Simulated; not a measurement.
Polarisabilities and homonuclear dispersion coefficients (atomic units). Level of theory: scalar-relativistic Kohn-Sham, LDA (Slater exchange, Perdew-Wang correlation), spin-polarised, spherical densities, finite nucleus; open shells are filled with parallel spins first (spin-orbit coupling, left out, can overturn this in heavy ions); Fermi nuclear charge, rms radius of each element as measured or else 0.836 A^(1/3) + 0.57 fm (a radial shooting solver on a logarithmic mesh with Libxc functionals). Response by self-consistent Sternheimer equations with the Hartree and adiabatic LDA kernel, the relativistic mass of each level held fixed and spin-orbit coupling left out. For heavy and open-shell atoms this level of theory can miss by tens of per cent. "Uncoupled" leaves out the induced potential. Quadrupole and octupole values are given only where no p, d or f shell is open.

species      configuration  alpha1 (bohr^3)  alpha1, uncoupled  alpha2 (bohr^5)  alpha3 (bohr^7)     C6     C8  recommended alpha1
Bh+      [Rn] 5f14 6d4 7s2            31.20              60.62                -                -  337.1      -                   -
Be                [He] 2s2            43.78              80.52            369.7             5891  263.7  13540      37.74 +/- 0.03
He                    [He]            1.658              1.808            3.580            18.64  1.865  21.46   1.38375 +/- 2e-05
Sn+      [Kr] 4d10 5s2 5p1            25.99              43.76                -                -  199.0      -                   -

Recommended values: Schwerdtfeger and Nagle, table of static dipole polarisabilities (2023 update), measured or computed.

Time and hardware: 4 timed runs behind this needed 0.12 to 2.7 s of wall time each, on one thread (processor not recorded).
